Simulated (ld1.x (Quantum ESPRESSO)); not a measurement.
## lead TM: all-electron and pseudo phase curves

ld1.x (Quantum ESPRESSO) 7.5 input, shortened:

```
&input
   title='Pb', zed=82., rel=1, dft='WC', iswitch=3,
   config='[Xe] 4f14 5d10 6s2 6p2'
 /
 &inputp
   pseudotype=2, tm=.true., lloc=1,
   nlcc=.true., rcore=0.80
 /
3
6S  1  0   2.00   0.00  1.60  1.60  0.0
5D  3  2  10.00   0.00  1.45  1.45  0.0
5P  2  1   6.00   0.00  1.25  1.25  0.0
 &test
   configts(1)='5p6 5d10 6s2 6p2'
 /
```

Occupied shells without a wave of their own: 6p. They enter only through the test configuration that unscreens the potential, and ld1.x also counts them in the model core charge.

The phase is arctan(r·u′/u) with u = r·R(r), unwrapped; energies in Ry, scanned from -8 to 5 Ry. A pole is an energy at which the radial function vanishes at the test radius. The pseudo phase is shifted by a multiple of π to meet the all-electron one at the reference energy, and phase errors are pseudo minus all-electron; the curves can meet again beyond the range given. Levels narrower than the energy grid can be missing from the lists of poles.

```json
{"channel": "s", "radius (bohr)": "1.75", "reference energy (Ry)": "-0.89", "poles, all-electron": "none", "poles, pseudo": "-2.02", "unbroken range about the reference energy with phases within 0.05 rad": "-1.6 to 0.0", "phase error 1 Ry above the reference energy (rad)": "+0.057"}
{"channel": "p", "radius (bohr)": "1.75", "reference energy (Ry)": "-6.31", "poles, all-electron": "-5.81", "poles, pseudo": "-5.81", "unbroken range about the reference energy with phases within 0.05 rad": "below 0.7", "phase error 1 Ry above the reference energy (rad)": "-0.001"}
{"channel": "d", "radius (bohr)": "1.75", "reference energy (Ry)": "-1.55", "poles, all-electron": "-0.00", "poles, pseudo": "-0.00", "unbroken range about the reference energy with phases within 0.05 rad": "the whole range", "phase error 1 Ry above the reference energy (rad)": "+0.000"}
```

Note: ghost state, extra bound levels that the all-electron valence spectrum of the same l lacks: s at -28.2 eV. A true bound ghost makes a file unfit for plane-wave use. ld1.x takes every shell without a wave as core, so the model core holds the 6p electrons as well and exchange and correlation see them twice. This cancels in the reference configuration, but the file is broken for other ones, and its errors say nothing about a proper core correction.

Phases in the d channel:

```csv
E (Ry),all-electron,pseudo
-8.00,1.345,1.345
-7.76,1.340,1.340
-7.52,1.335,1.335
-7.28,1.329,1.329
-7.04,1.323,1.323
-6.80,1.317,1.317
-6.56,1.310,1.310
-6.32,1.302,1.302
-6.08,1.294,1.294
-5.84,1.284,1.284
-5.60,1.274,1.274
-5.36,1.262,1.262
-5.12,1.248,1.248
-4.88,1.233,1.232
-4.64,1.214,1.214
-4.40,1.193,1.193
-4.16,1.167,1.167
-3.92,1.135,1.135
-3.68,1.094,1.094
-3.44,1.041,1.041
-3.20,0.969,0.969
-2.96,0.865,0.865
-2.72,0.707,0.706
-2.48,0.453,0.453
-2.24,0.057,0.056
-2.00,-0.429,-0.430
-1.76,-0.829,-0.830
-1.52,-1.087,-1.087
-1.28,-1.248,-1.248
-1.04,-1.354,-1.354
-0.80,-1.428,-1.428
-0.56,-1.483,-1.483
-0.32,-1.526,-1.526
-0.08,-1.561,-1.561
0.16,-1.590,-1.590
0.40,-1.615,-1.615
0.64,-1.637,-1.637
0.88,-1.657,-1.657
1.12,-1.675,-1.675
1.36,-1.692,-1.692
1.60,-1.708,-1.708
1.84,-1.724,-1.724
2.08,-1.740,-1.740
2.32,-1.756,-1.756
2.56,-1.772,-1.772
2.80,-1.789,-1.788
3.04,-1.806,-1.806
3.28,-1.825,-1.824
3.52,-1.845,-1.844
3.76,-1.866,-1.865
4.00,-1.889,-1.888
4.24,-1.916,-1.914
4.48,-1.945,-1.943
4.72,-1.978,-1.976
4.96,-2.017,-2.014
```

The calculation behind this took 2 s (wall time) on one thread (processor not recorded).
